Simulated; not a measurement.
Reactions of `[OH][Al]([Br])[Br]`.

Calculated with an electronic-structure code (gas phase, PBE0-D4/def2-TZVP geometries, no zero-point term in ΔE). CBS: MP2 limit from def2 TZ/QZ plus the TZ coupled-cluster correction, frozen cores. This one scheme is used for every species. Functionals use def2-TZVPP. For Br outer-core shells are correlated without core-valence functions, which leaves a few kJ/mol of doubt a bond. Scalar relativity is left out up to krypton. One conformer a species, not always the lowest.

```csv
reaction,RPA@PBE/def2-TZVPP (kJ/mol),CCSD(T)/CBS(def2) (kJ/mol)
`[OH][Al]([Br])[Br]` + H₂O → `[OH][Al]([OH])[Br]` + HBr,17,27
`[OH][Al]([Br])[Br]` + `O[SiH3]` → `[OH][Al]([Br])[O][SiH3]` + HBr,-7,2
`[OH][Al]([Br])[Br]` + NH₃ → `[NH2][Al]([OH])[Br]` + HBr,64,71
`[OH][Al]([Br])[Br]` + HCl → `[OH][Al]([Cl])[Br]` + HBr,-1,1
`[OH][Al]([Br])[Br]` + CH₄ → `[CH3][Al]([Br])[Br]` + H₂O,130,128
```

Largest T1 diagnostic: 0.011, for `O[SiH3]`.

Wall-clock times of runs on species here: PBE0-D4/def2-TZVP vibrational analysis (12 runs), 0.8 s to 2.7 min each. They ran on 2 to 4 threads of AMD EPYC 7R13 or Arm Neoverse V2 (where recorded). Some shared hosts; development build.
